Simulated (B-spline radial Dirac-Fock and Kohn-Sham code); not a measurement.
# 6p1/2 photoionisation of Cm³⁺ near threshold

System: the Cm³⁺ ion, [Rn] 5f7. The computed 6p1/2 threshold is 64.35 eV; without correlation, outer thresholds are uncertain by 1 to 2 eV. With an open shell the threshold is an average over the terms of the final ion.

The computed values come from a B-spline atomic structure program: independent-particle photoionisation in a Dirac-Hartree-Slater potential with a Latter tail, all multipoles, thresholds from Dirac-Fock ΔSCF. Interchannel coupling and autoionising resonances are not included, so magnitudes near threshold are approximate.

Question: How do σ and β run from threshold to 400 eV kinetic energy?

Answer: The cross section shows no minimum in this range. It is largest at the lowest energy, 1.59 Mb. β ranges from 0.00 (at 319.9 eV) to 1.96.

```
kinetic energy (eV)  σ (Mb)     β
                1.5    1.59  1.96
                2.3    1.53  1.96
                3.7    1.44  1.96
                5.7    1.31  1.95
                9.0    1.14  1.94
               14.0   0.920  1.90
               21.9   0.681  1.84
               34.2   0.446  1.72
               53.5   0.254  1.53
               83.7   0.127  1.21
              130.9  0.0570  0.78
              204.6  0.0248  0.31
              319.9  0.0115  0.00
```
